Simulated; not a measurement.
Results of a calculation; reference values are marked as such.
Correlation energies from several functionals, in hartree. Species: Fe3+ [Ar] 3d5; Rn [Rn]; Br2+ [Ar] 3d10 4s2 4p3; Lu3+ [Xe] 4f14; Sn3+ [Kr] 4d10 5s1. Level of theory: non-relativistic Kohn-Sham, LDA (Slater exchange, Perdew-Wang correlation), spin-polarised, spherical densities, point nucleus (a radial shooting solver on a logarithmic mesh with Libxc functionals). Every spin shell is full or empty, so the densities are truly spherical. Functionals are evaluated on that one density, not self-consistently.

functional	Fe3+	Rn	Br2+	Lu3+	Sn3+
PW92	-2.0226	-8.9914	-3.0373	-7.1115	-4.6203
VWN5	-2.0329	-9.0269	-3.0519	-7.1415	-4.6409
PZ	-2.0106	-9.0017	-3.0313	-7.1153	-4.6180
Wigner	-1.1361	-4.6460	-1.6907	-3.7002	-2.5178
Chachiyo	-1.9836	-8.8946	-2.9917	-7.0318	-4.5608
PBE	-1.0254	-5.3221	-1.6080	-4.1279	-2.5664
P86	-1.1607	-5.9812	-1.8298	-4.6437	-2.9032
PW91	-1.1219	-5.7050	-1.7499	-4.4384	-2.7762
AM05	-1.8576	-8.4808	-2.8077	-6.6856	-4.3076
OP (B88)	-1.0195	-4.5792	-1.5435	-3.6443	-2.3731
TPSS	-1.0294	-5.3197	-1.6111	-4.1274	-2.5668
revTPSS	-1.0462	-5.3654	-1.6347	-4.1622	-2.5946
SCAN	-1.0189	-5.3474	-1.6151	-4.1797	-2.5542
B95	-1.2257	-6.6063	-1.9428	-5.1370	-3.1439

Timing: 5 timed runs behind this needed 0.21 to 0.41 s of wall time each (median 0.29 s), on one thread (processor not recorded).
